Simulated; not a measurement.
Reaction (ligand exchange at the Si–O bond): `O=CO[SiH2][SiH3]` + `[SH][GeH3]` → `[SiH3][SiH2][S][GeH3]` + `O=CO`

Isolated molecules relaxed with PBE0-D4/def2-TZVP; ΔE leaves out vibrations. CCSD(T)/CBS is the MP2 limit (def2-TZVPP, def2-QZVPP) plus CCSD(T) − MP2 in def2-TZVPP, frozen cores. This one scheme is used for every species. Functionals use def2-TZVPP. For Ge outer-core shells are correlated without core-valence functions, which leaves a few kJ/mol of doubt a bond. Scalar relativity is left out up to krypton. Each species was taken in one conformer, which may not be the lowest.

```json
{"level": "PBE-D4", "ΔE (kcal/mol)": "-0.1"}
{"level": "r2SCAN", "ΔE (kcal/mol)": "2.6"}
{"level": "PBE0", "ΔE (kcal/mol)": "1.1"}
{"level": "MP2/def2-TZVPP", "ΔE (kcal/mol)": "2.4"}
```

Problem. What does CCSD(T)/CBS give? (Best estimate.)

Solution. Computed: +2.8 kcal/mol. The listed levels differ from it by -2.9, -0.2, -1.7, -0.4 kcal/mol.

Largest T1 diagnostic among the species: 0.016.

The D4 term adds −1.3 kcal/mol with B3LYP and −0.8 kcal/mol with PBE0; it sums over pairs of atoms, weighted by their polarisabilities, and B3LYP, whose exchange is more repulsive, gets the larger term. In def2-TZVPP, CCSD(T) changes the Hartree–Fock value by −3.3 kcal/mol (the triples alone add −0.6 kcal/mol) and MP2 changes it by −4.5 kcal/mol.

B3LYP here is the variant with VWN-RPA as its local correlation; programs differ in this.

CCSD(T)/CBS has its own doubt, a few kJ/mol and more with outer-core shells, so smaller differences from it don't rank the levels.

Wall times of runs on species here (5 to 12 atoms): PBE-D4/def2-TZVPP single point (4 runs), 1.4 to 3.5 s each on 2 to 4 threads; PBE0-D4/def2-TZVP relaxation (4 runs), 8.5 to 33 s each on 2 to 4 threads; PBE0-D4/def2-TZVP vibrational analysis (3 runs), 33 s to 2.7 min each on 2 to 4 threads; CCSD(T)/def2-QZVPP single point, 8 min on 2 threads. They ran on various AMD EPYC and Arm Neoverse processors (where recorded). Some hosts were shared, so the times are rough. The program was a development build.
